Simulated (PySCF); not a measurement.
# How the method moves the HOMO and LUMO of `C/N=C/[BH2-][PH3+]`

Species: C₂H₉BNP.
Z-matrix (Å and degrees, PBE0-D3(BJ)/def2-SVP geometry), rows numbered from 1:
```
C 
N   1  1.4362
C   2  1.2780  1  120.30
B   3  1.5913  2  119.34  1   179.88
P   4  1.9507  3  100.32  2    -0.27
H   1  1.1085  2  113.43  3    -0.49
H   1  1.1031  2  109.95  3   121.09
H   1  1.1030  2  109.99  3  -122.12
H   3  1.1144  2  119.42  1    -0.11
H   4  1.2235  3  115.79  2  -113.44
H   4  1.2236  3  115.68  2   112.78
H   5  1.4107  4  118.33  3    62.11
H   5  1.4107  4  118.35  3   -61.69
H   5  1.4200  4  114.36  3  -179.82
```

Basis pcSseg-1 throughout (PySCF), one geometry. One conformer (not necessarily the lowest) at the PBE0-D3(BJ)/def2-SVP geometry, without solvent, vibrations or thermal averaging.

Task: How do the orbital energies, the gap and the dipole change with the method?

Result: 
```csv
method,kind,HOMO (eV),LUMO (eV),gap (eV),μ (D),SCF cycles
BLYP,GGA,-5.35,-0.65,4.70,2.61,14
OPBE,GGA,-5.42,-0.70,4.73,2.62,15
PBE,GGA,-5.46,-0.79,4.67,2.62,14
B97-D,GGA,-5.47,-0.70,4.77,2.60,14
LDA,LDA,-5.54,-0.99,4.54,2.64,13
BP86,GGA,-5.57,-0.88,4.68,2.60,14
KT2,GGA,-5.63,-0.74,4.89,2.59,14
KT3,GGA,-5.64,-0.73,4.91,2.60,14
B97-2,global hybrid,-6.60,0.26,6.86,2.61,13
B3LYP,global hybrid,-6.63,0.09,6.72,2.61,13
PBE0,global hybrid,-6.86,0.33,7.19,2.62,14
mPW1PW91,global hybrid,-6.89,0.32,7.21,2.60,13
BHandHLYP,global hybrid,-8.21,1.40,9.61,2.59,12
CAM-B3LYP,range-separated hybrid,-8.24,1.53,9.77,2.65,12
wB97X-D,range-separated hybrid,-8.73,2.19,10.93,2.63,13
LC-wPBE,range-separated hybrid,-9.57,2.77,12.33,2.68,13
HF,Hartree–Fock,-10.35,3.60,13.96,2.53,11
```

The HOMO spans 5.00 eV, from BLYP down to HF, and the gap runs from 4.54 eV (LDA) to 13.96 eV (HF). Over the methods BLYP (0 %), OPBE (0 %), PBE (0 %), B97-D (0 %), LDA (0 %), BP86 (0 %), KT2 (0 %), KT3 (0 %), B97-2 (21 %), B3LYP (20 %), PBE0 (25 %), mPW1PW91 (25 %), BHandHLYP (50 %), HF (100 %), a straight line through the gap against the share of exact exchange rises by 0.93 eV for each 10 % (correlation coefficient 0.999). The dipole ranges from 2.53 D (HF) to 2.68 D (LC-wPBE). This basis has no diffuse functions.

The vertical ΔSCF ionisation energy at CAM-B3LYP/def2-SVPD is 8.98 eV; −ε(HOMO) comes closest to it with wB97X-D (8.73 eV).

Timing: 16 timed runs behind this (inputs of 14 atoms) needed 5.1 to 74 s of wall time each (median 16 s), on one thread of Arm Neoverse V1 (where recorded). Among them: HF/pcSseg-1 NMR shielding, 5.1 s; LDA/pcSseg-1 NMR shielding, 13 s; wB97X-D/pcSseg-1 NMR shielding, 16 s; PBE/pcSseg-1 NMR shielding, 17 s; OPBE/pcSseg-1 NMR shielding, 18 s; TDDFT CAM-B3LYP/def2-SVPD, 74 s. This isn't a like-for-like benchmark. Some hosts were shared with other jobs, which can slow a run.
